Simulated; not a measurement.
Reactions of C$_{2}$H$_{3}$ClFN, SMILES `FCN=CCl`.

Isolated molecules relaxed with PBE0-D4/def2-TZVP; ΔE leaves out vibrations. CCSD(T)/CBS adds triple-zeta CCSD(T) − MP2 to the extrapolated MP2 energy (def2 sets, frozen cores). This one scheme is used for every species, atoms too. Double bonds are as drawn, so ΔE can hold a change between cis and trans. Functionals use def2-TZVPP. No spin–orbit coupling; open shells (•) take unrestricted orbitals. Spin–orbit coupling would lower the free atoms: a little for C, Cl, F. def2 core potentials past Kr. For Sn outer-core shells are correlated without core-valence functions, so the limit isn't a true one: a few kJ/mol of doubt a bond, and 10 to 20 or more in all where bonds break to atoms. One conformer a species, not always the lowest.

| reaction | PBE-D4 (eV) | MP2/CBS(def2) (eV) | CCSD(T)/CBS(def2) (eV) |
| --- | --- | --- | --- |
| `FC/N=C/Cl` + `OC(F)F` → `FCOC(F)F` + `N=CCl` | 0.34 | 0.33 | 0.28 |
| `FC/N=C/Cl` + H–F → `F/C=N\CF` + HCl | 0.06 | 0.24 | 0.15 |
| `FC/N=C/Cl` → `[CH]F` + `N=CCl` | 4.06 | 4.13 | 3.84 |
| `FC/N=C/Cl` → `C/N=C(/F)Cl` | -0.19 | -0.14 | -0.10 |
| `FC/N=C/Cl` + H₂O → `O/C=N/CF` + HCl | -0.34 | -0.26 | -0.30 |
| `FC/N=C/Cl` + `[SH][SnH2][Cl]` → `FC[S][SnH2][Cl]` + `N=CCl` | 0.15 | 0.12 | 0.14 |
| `FC/N=C/Cl` + H₂ → `C/N=C/Cl` + H–F | -0.76 | -0.97 | -0.91 |
| `FC/N=C/Cl` → 2 C• + Cl• + F• + 3 H• + N• | 32.96 | 32.33 | 31.37 |

Largest T1 diagnostic: 0.018, for `[CH]F`.

Wall times of runs on species here (2 to 9 atoms): PBE-D4/def2-TZVPP single point (15 runs), 0.1 to 4.9 s each; PBE0-D4/def2-TZVP vibrational analysis (13 runs), 0.15 s to 2.2 min each. They ran on 2 to 4 threads of various AMD EPYC and Arm Neoverse processors (where recorded). Some hosts were shared, so the times are rough. The program was a development build.
